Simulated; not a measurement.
Reactions of BGeH5OSi, SMILES `[GeH3][B]1O[SiH2]1`.

Isolated molecules relaxed with PBE0-D4/def2-TZVP; ΔE leaves out vibrations. CCSD(T)/CBS adds triple-zeta CCSD(T) − MP2 to the extrapolated MP2 energy (def2 sets, frozen cores). This one scheme is used for every species, atoms too. No spin–orbit coupling; open shells (•) take unrestricted orbitals. Spin–orbit coupling would lower the free atoms: a little for B, O, Si; clearly for Ge. Bonds to Ge are less sure, by a few kJ/mol each and by 10 to 20 or more in all where they break to atoms, as the def2 sets lack core-valence functions. Scalar relativity is left out up to krypton. Each species was taken in one conformer, which may not be the lowest.

```csv
reaction,HF/CBS(def2) (kJ/mol)
`[GeH3][B]1O[SiH2]1` + CH₄ → `CB1O[SiH2]1` + GeH₄,-19
`[GeH3][B]1O[SiH2]1` + `CO[SiH2]N` → `CO[SiH2][NH][GeH3]` + `B1O[SiH2]1`,-20
`[GeH3][B]1O[SiH2]1` + HCl → `ClB1O[SiH2]1` + GeH₄,-96
`[GeH3][B]1O[SiH2]1` + H₂O → `OB1O[SiH2]1` + GeH₄,-146
`[GeH3][B]1O[SiH2]1` + NH₃ → `NB1O[SiH2]1` + GeH₄,-126
`[GeH3][B]1O[SiH2]1` + `BN` → `B[NH][GeH3]` + `B1O[SiH2]1`,-11
`[GeH3][B]1O[SiH2]1` + `[SiH3]S` → `[SiH3][S][GeH3]` + `B1O[SiH2]1`,-57
`[GeH3][B]1O[SiH2]1` + H–F → `FB1O[SiH2]1` + GeH₄,-161
`[GeH3][B]1O[SiH2]1` + GeH₄ → digermane + `B1O[SiH2]1`,-32
`[GeH3][B]1O[SiH2]1` → B• + Ge• + 5 H• + O• + Si•,2087
```

Problem. Give the CCSD(T)/CBS values in the same order. (An estimate is asked.)

Solution. The calculation gave: -3, -1, -77, -112, -99, 7, -45, -120, -26, 2880 kJ/mol.

Largest T1 diagnostic: 0.017, for `B1O[SiH2]1`.

Wall times of runs on species here (2 to 14 atoms): PBE0-D4/def2-TZVP relaxation (20 runs), 0.65 s to 2.6 min each on 2 to 4 threads, plus one NVIDIA H100 GPU for 2 of the runs; PBE0-D4/def2-TZVP vibrational analysis (17 runs), 0.8 s to 2.2 min each on 2 threads. They ran on various AMD EPYC and Arm Neoverse processors (where recorded). Some hosts and some GPUs were shared with other jobs. The program was a development build.
